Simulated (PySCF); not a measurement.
**Substituent chemical shifts**

Parent skeleton `[CH3:1][CH:2]=[S:3]`; one hydrogen on atom 2 is replaced by X. Hydrogens on one atom are averaged.

One averaged value for each set of equivalent atoms, no solvent, non-relativistic, one computed conformer. PBE0-D3(BJ)/def2-SVP structure; PBE0/pcSseg-1 with gauge-including orbitals; PySCF.

References, each an isolated molecule treated in the same way: TMS for 13C (σref 184.41), 1H (σref 31.27); 33S (σref 495.66) vs CS2.

Parent (X = H): C1 43.8, C2 263.9, S3 1091.5, H(C1) 2.92 ppm. Effects are Δδ = δ(X) − δ(H), positive for deshielding.

(1) Give Δδ (ppm) for X = OSiH3, NHCH3, OH.

(2) Which position responds most, and to which substituents?

Answers

(1) 
| X | SMILES | C1 | C2 | S3 | H(C1) |
| --- | --- | --- | --- | --- | --- |
| OSiH3 | CC(=S)O[SiH3] | -8.4 | -27.7 | -631.9 | -0.28 |
| NHCH3 | CNC(C)=S | -9.8 | -57.9 | -784.4 | -0.60 |
| OH | CC(O)=S | -11.8 | -34.5 | -669.4 | -0.40 |

(2) S3: from -784.4 ppm with NHCH3 to -631.9 ppm with OSiH3.

Time and hardware: 4 timed runs behind this (PBE0/pcSseg-1 NMR shielding; inputs of 7 to 12 atoms) needed 2.5 to 11 s of wall time each, on one thread (processor not recorded).
